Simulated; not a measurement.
PBE exchange is replaced step by step with exact exchange (0 % is PBE, 25 % PBE0; no dispersion term), basis def2-SVP. System: W(C6H5Cl)(CO)3 (C9H5ClO3W). Total charge 0; singlet. Geometry: r2SCAN-D4/def2-SVP, each spin state at its own.

Geometry of the singlet:

```xyz
19

W    -0.580   -0.253   -0.349
C     0.501    0.036    1.734
Cl   -0.049   -0.446    3.307
C     0.186    1.341    1.263
C     0.648    1.720   -0.031
C     1.486    0.863   -0.795
C     1.757   -0.445   -0.306
C     1.313   -0.859    0.983
H    -0.422    2.012    1.871
H     0.383    2.706   -0.420
H     1.851    1.174   -1.775
H     2.351   -1.137   -0.909
H     1.553   -1.846    1.379
C    -2.086   -1.157    0.585
O    -2.928   -1.674    1.192
C    -0.678   -1.671   -1.739
O    -0.676   -2.500   -2.551
C    -1.928    0.751   -1.412
O    -2.682    1.384   -2.026
```

In the def2 sets W takes a core potential; there is no spin–orbit coupling.

| exact exchange (%) | HOMO (eV) | LUMO (eV) | gap (eV) | triplet − singlet (kJ/mol) |
| --- | --- | --- | --- | --- |
| 10 | -5.67 | -2.22 | 3.45 | 212.8 |
| 15 | -5.84 | -2.08 | 3.77 | 211.9 |
| 35 | -6.56 | -1.50 | 5.06 | 206.8 |
| 50 | -7.11 | -1.06 | 6.05 | 201.5 |

**Question.** Fit a straight line to the column «triplet − singlet (kJ/mol)» against the share of exact exchange and predict its value at 5 %.

**Answer.** With x = exact exchange (%) and y = triplet − singlet (kJ/mol): mean x = 27.5, mean y = 208.2; Σ(x − x̄)(y − ȳ) = -288, Σ(x − x̄)² = 1025; slope b = -0.281, intercept a = ȳ − b·x̄ = 215.9. The residuals of the fitted rows reach 0.7. At x = 5 the line gives 215.9 + (-0.281 × 5) = 214.5; the run gave 213.5, 1.0 less than the line.

Cost: 10 timed runs behind this (inputs of 19 atoms) took 7 to 15 s of wall time each (median 11 s), on one NVIDIA H100 GPU, with 2 threads of AMD EPYC 7R13. Launch command: `dft run in.yaml --threads 2 --pin off --events-out ev --progress --plain --max-ram 32768MiB --backend cuda --devices 0, --max-vram 18GiB`. The hosts and some GPUs were shared, and the program was a development build.
